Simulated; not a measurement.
Input:

Input:
```yaml
crystal:
  periodic: [false, false, false]
  atoms:
    - {symbol: Ga, position_ang: [-0.00000000, -0.00000000, -0.79294171]}
    - {symbol: Cl, position_ang: [0.00000000, 0.00000000, 1.44595253]}
basis:
  gaussian:
    orbitals: def2-TZVP
hamiltonian:
  xc: {name: PBE0}
relax: {f_tol: 0.003, max_steps: 100}
```

Question: What final total energy does it print?

Answer: -2384.72750 Eh (PBE0/def2-TZVP). The basis has 85 functions.
